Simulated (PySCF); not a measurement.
# Static response to an electric field

Compound: C₃H₄O₂SSi.
Atom-mapped SMILES: `[O:1]=[CH:2][Si@@H:3]1[CH2:4][C:5](=[S:6])[O:7]1` (hydrogens: H8 on C2; H9 on Si3; H10, H11 on C4)

Structure used (GFN2-xTB), in Å, numbered top down from 1:
```xyz
11
C3H4O2SSi angstrom
O     -3.152   -0.386   -0.373
C     -2.105   -0.378    0.216
Si    -0.543    0.531   -0.421
C      1.092   -0.466   -0.555
C      1.472    0.346    0.649
S      2.822    0.401    1.512
O      0.369    1.091    0.898
H     -2.014   -0.915    1.185
H     -0.767    1.603   -1.373
H      1.740   -0.287   -1.409
H      1.092   -1.536   -0.355
```

Level: B3LYP/def2-SVPD (PySCF), static field, nuclei fixed, core orbitals frozen in the response. The polarisability tensor in these axes (au):

```
x   129.41   2.15  22.67
y     2.15  68.20   0.26
z    22.67   0.26  81.17
```

Task: Give the principal values, the mean and the anisotropy Δα = √{½[(α1 − α2)² + (α2 − α3)² + (α1 − α3)²]}.

Result: Principal values 68.07, 72.26 and 138.45 au; mean 92.93 au = 13.77 Å³ = 15.32 × 10⁻⁴⁰ C²·m²/J; Δα = 68.39 au (74 % of the mean).

Task: What is the dipole moment, and where does it point?

Result: (-0.69, -1.03, -1.99) D, 2.34 D in size, pointing from the negative to the positive side. Measured along this direction, the outermost atoms are S6 at the negative end and O1 at the positive end.

Task: What molar refraction does this α imply?

Result: Lorentz–Lorenz: R = (4π/3)N_A α = 2.5225 cm³/(mol·Å³) × 13.77 Å³ = 34.7 cm³/mol, in the limit of long wavelengths.

Task: Give the principal axes and the span of the nuclei along them.

Result: Largest value along (0.93, 0.03, 0.37), where the nuclei span 6.27 Å; middle along (-0.36, -0.13, 0.92), 3.83 Å; least along (-0.08, 0.99, 0.11), 3.14 Å. The response follows the extents in order.

Task: Refractivity n − 1 of an ideal gas of it at 298.15 K and 1 atm, from the electronic α?

Result: N = p/kT = 2.4615 × 10¹⁹ cm⁻³, so n − 1 = 2π × N × 13.77 × 10⁻²⁴ cm³ = 2130 × 10⁻⁶ at long wavelengths.

Task: Find the Langevin capture rate constant for H3+ (3.023 u) meeting this molecule (131.970 u), k = 2.342 × 10⁻⁹ cm³/s × √(α in Å³ / reduced mass in u).

Result: The reduced mass is 2.96 u, so k = 5.06 × 10⁻⁹ cm³/s. The formula leaves out the permanent dipole, which adds to the capture rate.

One conformer (not necessarily the lowest) at the GFN2-xTB geometry, without solvent, vibrations or thermal averaging.

Timing: the TDDFT B3LYP/def2-SVPD run behind this (11 atoms in its input) needed 84 s (wall time) on one thread of Intel Xeon at 2.5 GHz, with a peak memory of 0.75 GiB. The host was shared with other jobs.
